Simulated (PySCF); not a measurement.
PySCF was given this input:
```python
from pyscf import gto, scf

mol = gto.M(
    atom='''
Sb    0.00000000    0.00000000    0.00000000
''',
    basis='def2-svp',
    ecp={'Sb': 'def2-svp'},
    charge=-1,
    spin=2,
    verbose=4,
)

mf = scf.UHF(mol)
mf.kernel()
```

Task: What is the computed total energy (HF/def2-SVP (PySCF))?

Result: -239.2532 Eh

Task: Estimate the <S^2> that HF/def2-SVP returns for this input.

Result: 2.008

Task: Give the HOMO energy at the level HF/def2-SVP.

Result: -0.02 eV

These values belong to the state on which the SCF converged, which isn't shown to be the lowest.
